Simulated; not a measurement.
All-electron atom: Sg2+ in [Rn] 5f14 6d3 7s1. Calculated with a radial shooting solver on a logarithmic mesh with Libxc functionals: scalar-relativistic Kohn-Sham, SCAN, spin-polarised, spherical densities, finite nucleus; open shells are filled with parallel spins first (spin-orbit coupling, left out, can overturn this in heavy ions); meta-GGA in the generalised Kohn-Sham scheme; Fermi nuclear charge, rms radius 5.97 fm (estimated from 0.836 A^(1/3) + 0.57 fm).

Normalised radial functions P(r) = r R(r), r in bohr:

r,6p down,7s up,6d up
0.001639,0.0091,0.0544,0.0001
0.002239,0.0145,0.0603,0.0001
0.003059,0.0231,0.0640,0.0003
0.004179,0.0363,0.0635,0.0007
0.005709,0.0559,0.0561,0.0016
0.007799,0.0838,0.0387,0.0034
0.01065,0.1201,0.0095,0.0073
0.01444,0.1600,-0.0288,0.0150
0.01973,0.1934,-0.0695,0.0299
0.02695,0.1949,-0.0923,0.0561
0.03682,0.1314,-0.0717,0.0958
0.0503,-0.0146,0.0042,0.1427
0.06872,-0.1957,0.0998,0.1708
0.09388,-0.2684,0.1217,0.1335
0.1272,-0.0924,0.0057,0.0025
0.1738,0.2535,-0.1559,-0.1744
0.2375,0.3505,-0.1201,-0.2229
0.3244,-0.0682,0.1361,-0.0157
0.4432,-0.5228,0.2322,0.2848
0.6055,-0.2798,-0.0701,0.3120
0.8271,0.5075,-0.3686,-0.0514
1.121,1.0056,-0.2098,-0.5095
1.531,0.8775,0.3064,-0.7664
2.092,0.4476,0.6967,-0.7178
2.858,0.1333,0.6696,-0.4712
3.905,0.0210,0.3597,-0.2074
5.335,0.0015,0.1025,-0.0539
7.288,0.0000,0.0137,-0.0071

6p down: eigenvalue -57.478 eV, 4 radial nodes at r = 0.0490, 0.139, 0.313, 0.683 bohr, <r> = 1.36 bohr, 90 % of the charge inside 1.95 bohr. 7s up: eigenvalue -23.010 eV, 6 radial nodes at r = 0.0116, 0.0496, 0.129, 0.278, 0.573, 1.29 bohr, <r> = 2.64 bohr, 90 % of the charge inside 3.74 bohr. 6d up: eigenvalue -21.410 eV, 3 radial nodes at r = 0.128, 0.329, 0.800 bohr, <r> = 2.05 bohr, 90 % of the charge inside 3.07 bohr.

Empty levels of this run are not shown, since the potential may be unsettled where no density lies.

Time and hardware: the calculation behind this took 0.29 s (wall time) on one thread (processor not recorded).
